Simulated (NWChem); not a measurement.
```
                SMILES  formula       geometry optimised at
-  -------------------  -------  --------------------------
A   [CH3][Al]([OH])[I]  CH4AlIO               PBE0/def2-SVP
B          [TeH][SiH3]   SiH4Te               PBE0/def2-SVP
C           O[SiH](N)C  CH7NOSi  B3LYP/6-31G* (spherical d)
D  [CH3][La]([CH3])[F]  C2H6FLa               PBE0/def2-SVP
```

Question: Rank by dipole moment, lowest first, as NWChem gives it at RPBE/def2-SVP; def2 core potentials past Kr. Flexible species stand in one conformer each, which need not be the lowest.

Answer: B (0.47 D), A (0.93 D), C (2.22 D), D (4.66 D)
